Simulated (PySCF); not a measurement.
Species: Al(CNMe)F3, C2H3AlF3N.
Bonds: Al1–C2, Al1–F8, Al1–F9, Al1–F10, C2–N3, N3–C4. Hydrogens: H5, H6, H7 on C4.

Computed by this run: PBE0-D3(BJ)/def2-SVP geometry optimisation, gas phase in PySCF; density fitting, grid level 1; the optimiser is geomeTRIC in internal coordinates, started from a GFN2-xTB structure with every atom displaced at random (about 0.03 Å).

Step 0: E = -18339.3008 eV
```
atom  x, y, z in Å  |  force x, y, z in eV/Å
Al1     0.0588   -0.0721   -2.3938   -1.281   3.147   0.254
C2     -0.0316    0.0017   -0.3199    0.021  -0.148  -3.800
N3     -0.0652   -0.0018    0.8087    1.192   0.113   3.678
C4      0.1028    0.0011    2.2081   -4.991  -0.959  -0.322
H5     -1.0335   -0.0364    2.5518    2.225   0.085  -0.004
H6      0.5017    0.9024    2.5744    0.999   1.436   0.420
H7      0.5560   -0.9024    2.5685    0.689  -0.605   0.125
F8      1.6716    0.0179   -2.6864    0.697  -0.164  -0.190
F9     -0.8157    1.4250   -2.6545    1.000  -1.654   0.190
F10    -0.8204   -1.4122   -2.6526   -0.552  -1.250  -0.352
```

Step 1: E = -18339.7700 eV
```
atom  x, y, z in Å  |  force x, y, z in eV/Å
Al1     0.0495   -0.0424   -2.4143   -0.504   1.014   0.077
C2     -0.0062   -0.0031   -0.3309    0.006  -0.141  -0.030
N3     -0.0493   -0.0077    0.8240    0.073   0.057   0.195
C4      0.0163   -0.0039    2.2341   -0.422  -0.034  -0.057
H5     -0.9924   -0.0355    2.6763   -0.016   0.022  -0.221
H6      0.4995    0.9242    2.5636    0.209  -0.089   0.077
H7      0.5467   -0.9058    2.5627    0.233   0.097   0.083
F8      1.6757    0.0179   -2.7328    0.193  -0.141  -0.042
F9     -0.7941    1.3965   -2.6682    0.275  -0.402   0.019
F10    -0.8211   -1.4171   -2.7101   -0.046  -0.384  -0.101
```

Step 2: E = -18339.8023 eV
```
atom  x, y, z in Å  |  force x, y, z in eV/Å
Al1     0.0355   -0.0220   -2.4161   -0.137   0.131   0.081
C2      0.0147   -0.0084   -0.3275   -0.024  -0.093   0.201
N3     -0.0227   -0.0117    0.8296    0.130   0.045  -0.193
C4      0.0086   -0.0044    2.2380    0.070   0.004  -0.044
H5     -1.0123   -0.0345    2.6298   -0.174   0.006   0.034
H6      0.5037    0.9155    2.5845    0.010  -0.091   0.000
H7      0.5540   -0.8918    2.5909    0.033   0.070   0.011
F8      1.6666    0.0036   -2.7444    0.030  -0.061  -0.008
F9     -0.8042    1.3950   -2.6641    0.005   0.091  -0.055
F10    -0.8192   -1.4180   -2.7162    0.056  -0.103  -0.026
```

Problem. Estimate the geometry and energy of step 3. (The exact step hangs on the optimiser's Hessian estimate; all steps are aligned on step 2, rigid shifts and turns removed.)

Solution. E = -18339.8099 eV, largest force 0.134 eV/Å
```
atom  x, y, z in Å  |  force x, y, z in eV/Å
Al1     0.0235   -0.0127   -2.4151   -0.035  -0.057   0.018
C2      0.0317   -0.0155   -0.3247   -0.041  -0.044   0.077
N3      0.0017   -0.0158    0.8318    0.090   0.026  -0.095
C4      0.0061   -0.0053    2.2401   -0.014   0.002   0.030
H5     -1.0293   -0.0339    2.6103    0.045   0.003  -0.007
H6      0.5029    0.9089    2.5961   -0.041  -0.012  -0.014
H7      0.5559   -0.8826    2.6097   -0.032  -0.001  -0.011
F8      1.6548   -0.0030   -2.7544   -0.012  -0.019   0.013
F9     -0.8082    1.4062   -2.6720   -0.017   0.080  -0.024
F10    -0.8144   -1.4230   -2.7173    0.059   0.022   0.013
```

The energy changes by -0.0076 eV. The first-order estimate −F·Δx gives -0.0122 eV and the mean of the old and new forces, exact on a quadratic surface, -0.0072 eV. The step makes an angle of 63° with the force vector and moves no atom by more than 0.026 Å.

What follows is the cost of the whole optimisation. Time: 35 s of wall time; peak memory 0.48 GiB. Hardware: an Arm Neoverse V1 with one thread (shared host).
